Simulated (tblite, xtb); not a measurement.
C₆H₁₅Ge (SMILES C[CH2][Ge]([CH2]C)[CH2]C), doublet, geometry from GFN2-xTB. Base run: GFN1-xTB in xtb.

The xtb input:
```
$ xtb mol.xyz --gfn 1 --uhf 1 --json

# file mol.xyz
22

C     -1.57145872    -2.22150581     0.50969305
C     -0.91245259    -1.81003440    -0.79572773
Ge     0.12284013    -0.04244397    -0.62153642
C     -1.27114751     1.29773669     0.07701204
C     -0.71820881     2.68061609     0.36771047
C      1.39590716    -0.35918176     0.96575665
C      2.63117550     0.52419284     0.98083164
H     -2.06971566    -3.18549676     0.39762252
H     -0.83442010    -2.31321421     1.30514925
H     -2.31784538    -1.49110771     0.81428645
H     -0.21367059    -2.58178824    -1.12011506
H     -1.66357524    -1.70263136    -1.57837238
H     -2.08559551     1.36184177    -0.64482459
H     -1.66887252     0.85558435     0.99195532
H      0.07903594     2.62772987     1.10646475
H     -1.49685001     3.33713303     0.75788393
H     -0.31609015     3.13257028    -0.53717094
H      0.80258919    -0.18947991     1.86580780
H      1.69259015    -1.40829896     0.94840887
H      2.35619036     1.57694453     0.98932034
H      3.24136662     0.34191919     0.09825833
H      3.24108864     0.32555962     1.86283402
```

Programs used: tblite, xtb; a row that names a program was run with it.

Each row names what was changed in the base input (with any setting that the change needs).

| change | ΔE vs base (kJ/mol) | dipole (D) | SCF cycles |
|---|---|---|---|
| base | 0.00 | 0.81 | 12 |
| etemp = 1000 | 0.00 | 0.81 | 12 |
| program = tblite; method = gfn1; option = (--etemp, 2000) | -0.26 | - | - |
| program = tblite; method = gfn1; option = (--guess, eeq) | -0.02 | - | - |
| program = tblite; method = gfn1; option = --spin-polarized | -10.18 | - | - |
| etemp = 5000 | -14.11 | 1.22 | 12 |
| program = tblite; method = gfn1; option = --grad | -0.02 | - | - |
| program = tblite; method = gfn1; option = (--alpb, water) | 3.99 | - | - |
| alpb = ether | -21.13 | 0.83 | 11 |

ALPB and GBSA are two models with their own fitted parameters for each solvent, which aren't always the measured dielectric constant.
